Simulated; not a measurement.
Values are calculated unless marked as measured or tabulated.
Problem. The rutherfordium ion Rf3+, [Rn] 5f14 7s1. Code: a radial shooting solver on a logarithmic mesh with Libxc functionals. Model: non-relativistic Kohn-Sham, r2SCAN, spin-polarised, spherical densities, point nucleus; meta-GGA in the generalised Kohn-Sham scheme. Every spin shell is full or empty, so the densities are truly spherical. Functionals are evaluated on that one density, not self-consistently. Rank these exchange functionals by their error against the exact value of the orbitals, and give that value: LDA, B88, PBE, PBEsol, revPBE, OPTX, B86b, SCAN, TASK, MVS.

Solution. Exact: -527.374 hartree. From best to worst, with 100 (|E| - |E exact|)/|E exact| (equal figures are ties): SCAN 0.00, B86b -0.01, MVS +0.04, B88 +0.06, revPBE -0.25, PBE -0.32, PBEsol -1.60, TASK -1.63, OPTX +2.21, LDA -3.36.

Cost: the calculation behind this took 0.3 s of wall time on one thread (processor not recorded).
